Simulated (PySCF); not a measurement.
Choosing a molecule for a target property.

Each SMILES stands for a single optimised conformer of the isolated species, non-relativistic unless stated. Electronic properties by PySCF.

The conformers computed, where there is a choice (atom-mapped SMILES and torsion angles):
- `[O:1]=[C:2]([OH:3])[C@@H:4]1[Si@H:5]([F:6])[CH2:7][Si@@H:8]1[OH:9]`: O1–C2–C4–Si5 73°, H–O3–C2–O1 -1°, H–O9–Si8–C7 -88°
- `[O:1]=[C:2]1[C@@H:3]2[C@@H:4]([SH:5])[C@H:6]3[C@@H:7]2[C@@:8]13[S:9][SiH3:10]`: C7–C8–S9–Si10 113°, H–S5–C4–C3 166°
- `[CH3:1][C:2](=[O:3])[c:4]1[cH:5][s:6][cH:7][c:8]1[S:9][SiH3:10]`: C1–C2–C4–C5 -21°, C7–C8–S9–Si10 -105°
- `[CH3:1][CH2:2][S:3][SiH2:4][c:5]1[cH:6][c:7](=[O:8])[c:9]1=[S:10]`: C1–C2–S3–Si4 180°, C2–S3–Si4–C5 180°, S3–Si4–C5–C6 0°
- `[CH:1]#[C:2]/[C:3]([S:4][CH3:5])=[C:6](/[CH:7]=[O:8])[S:9][SiH3:10]`: C2–C3–S4–C5 2°, C3–C6–C7–O8 180°, C3–C6–S9–Si10 -179°
- `[CH3:1][C:2]1=[C:3]([S:4][SiH3:5])[C:6](=[S:7])[CH2:8][C:9]1=[O:10]`: C2–C3–S4–Si5 179°

The conformers of `O=C(O)[C@]1(F)C[SiH2]O[SiH2]1`, `COC(=O)[Si@H]1C[SiH2][SiH2][SiH2]1` and `O=CO[C@@H]1C[Si@@H](F)O[SiH2]1` aren't listed.

(1) Wanted: smallest rotational constant between 0.4 GHz and 0.46 GHz (GFN2-xTB) and dipole moment below 4 D (PBE0/pcSseg-1), at GFN2-xTB geometries. Which candidate meets both?
A. `[SiH3]Sc1c(csc1)C(C)=O`
B. `O=C1[C@@H]2[C@@H](S)[C@H]3[C@@H]2[C@@]13S[SiH3]`
C. `O=C(O)[C@@H]1[Si@H](F)C[Si@@H]1O`
D. `CCS[SiH2]c1cc(=O)c1=S`

(2) Wanted: HOMO energy between -8.1 eV and -7.3 eV (PBE0/pcSseg-1) and HOMO–LUMO gap above 7 eV (PBE0/pcSseg-1), at GFN2-xTB geometries. Which candidate meets both?
A. `COC(=O)[Si@H]1C[SiH2][SiH2][SiH2]1`
B. `O=C(O)[C@@H]1[Si@H](F)C[Si@@H]1O`
C. `O=CO[C@@H]1C[Si@@H](F)O[SiH2]1`
D. `O=C(O)[C@]1(F)C[SiH2]O[SiH2]1`
E. `O=C1[C@@H]2[C@@H](S)[C@H]3[C@@H]2[C@@]13S[SiH3]`
F. `C#C/C(SC)=C(/C=O)S[SiH3]`
G. `CC1=C(S[SiH3])C(=S)CC1=O`

Answers

(1) B. Computed values:
```csv
species,smallest rotational constant,dipole moment
CCS[SiH2]c1cc(=O)c1=S,0.301 GHz,5.40 D
O=C1[C@@H]2[C@@H](S)[C@H]3[C@@H]2[C@@]13S[SiH3],0.427 GHz,1.91 D
[SiH3]Sc1c(csc1)C(C)=O,0.497 GHz,3.22 D
O=C(O)[C@@H]1[Si@H](F)C[Si@@H]1O,0.831 GHz,2.95 D
```

(2) D. Computed values:
```
                                        species  HOMO energy  HOMO–LUMO gap
                 O=CO[C@@H]1C[Si@@H](F)O[SiH2]1     -8.41 eV        7.76 eV
               O=C(O)[C@@H]1[Si@H](F)C[Si@@H]1O     -8.26 eV        7.99 eV
                  O=C(O)[C@]1(F)C[SiH2]O[SiH2]1     -8.02 eV        7.47 eV
             COC(=O)[Si@H]1C[SiH2][SiH2][SiH2]1     -7.57 eV        6.73 eV
                       CC1=C(S[SiH3])C(=S)CC1=O     -7.00 eV        3.57 eV
O=C1[C@@H]2[C@@H](S)[C@H]3[C@@H]2[C@@]13S[SiH3]     -6.77 eV        6.32 eV
                       C#C/C(SC)=C(/C=O)S[SiH3]     -6.09 eV        3.19 eV
```

Run times: 9 timed runs behind this (PBE0/pcSseg-1 NMR shielding; inputs of 16 to 21 atoms) took 41 to 89 s of wall time each (median 59 s), on one thread of Arm Neoverse V1 or Arm Neoverse V2. The hosts were shared, so the times are rough.
